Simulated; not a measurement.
Species: HBFO, SMILES `O[B-]F` (charge -1, multiplicity 1).

### Question
Give a relaxed geometry from B3LYP-D3(BJ)/def2-TZVPD run with an electronic-structure code.

### Answer
Several could match; the one computed here: the end point of this relaxation (other conformers can exist; outside a Z-matrix the atoms follow the SMILES, hydrogens last).
Cartesian coordinates (Å) in one orientation:
```xyz
4

O     -0.636    -0.350     0.193
B      0.448     0.432    -0.241
F      1.609    -0.213     0.134
H     -1.420     0.131    -0.086
```
